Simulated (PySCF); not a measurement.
Mean harmonic wavenumber (cm⁻¹) of eight compounds of closed-shell metals: PBE-D3(BJ) beside PBE0-D3(BJ), computed with PySCF for isolated molecules in the bases named; differences from unrounded values. The eight are the first of their class met in an unordered collection, after screening for sound electronic states; none was chosen by its value. Each level has its own optimised geometry.

```tsv
molecule	basis	PBE0-D3(BJ)
Ga(Br)2(OH) (Br2GaHO), SMILES [Br][Ga]([Br])[OH]	def2-SVP	757
Al(Me)2(SMe) (C₃H₉AlS), SMILES C[S][Al]([CH3])[CH3]	def2-SVP	1345
Al(H)(NCO)2 (C2HAlN2O2), SMILES O=C=[N][AlH][N]=C=O	def2-SVP	866
CH3Cl2GaO, SMILES C[O][Ga]([Cl])[Cl]	def2-SVP	1086
Al(H)3(HNMe2) (C₂H₁₀AlN), SMILES N(C)C.[AlH3] (of its parts, which are bonded in the computed structure), neutral, multiplicity 1	def2-SVP	1419
Ga(H)(OH)2(OH2) (GaH₅O₃), SMILES O.[OH][GaH][OH] (of its parts, which are bonded in the computed structure), neutral, multiplicity 1	def2-SVP	1242
Al(H)(Br)(OMe) (CH4AlBrO), SMILES C[O][AlH][Br]	def2-SVP	1231
C3H9AlO, SMILES C[CH](C)[AlH][OH]	def2-SVP	1381
```

Problem. Estimate the PBE-D3(BJ) values and say how PBE-D3(BJ) differs from PBE0-D3(BJ) over the set. (An estimate is asked for; the answer gives what the named calculation found.)

Solution. 
```csv
molecule,PBE-D3(BJ),difference
"Ga(Br)2(OH) (Br2GaHO), SMILES [Br][Ga]([Br])[OH]",726,-31
"Al(Me)2(SMe) (C₃H₉AlS), SMILES C[S][Al]([CH3])[CH3]",1305,-41
"Al(H)(NCO)2 (C2HAlN2O2), SMILES O=C=[N][AlH][N]=C=O",830,-36
"CH3Cl2GaO, SMILES C[O][Ga]([Cl])[Cl]",1046,-40
"Al(H)3(HNMe2) (C₂H₁₀AlN), SMILES N(C)C.[AlH3] (of its parts, which are bonded in the computed structure), neutral, multiplicity 1",1373,-46
"Ga(H)(OH)2(OH2) (GaH₅O₃), SMILES O.[OH][GaH][OH] (of its parts, which are bonded in the computed structure), neutral, multiplicity 1",1196,-46
"Al(H)(Br)(OMe) (CH4AlBrO), SMILES C[O][AlH][Br]",1188,-43
"C3H9AlO, SMILES C[CH](C)[AlH][OH]",1337,-44
```
PBE-D3(BJ) lies below PBE0-D3(BJ) in 8 and above it in 0 of the eight; the mean signed difference is -41 and the largest -46 cm⁻¹.
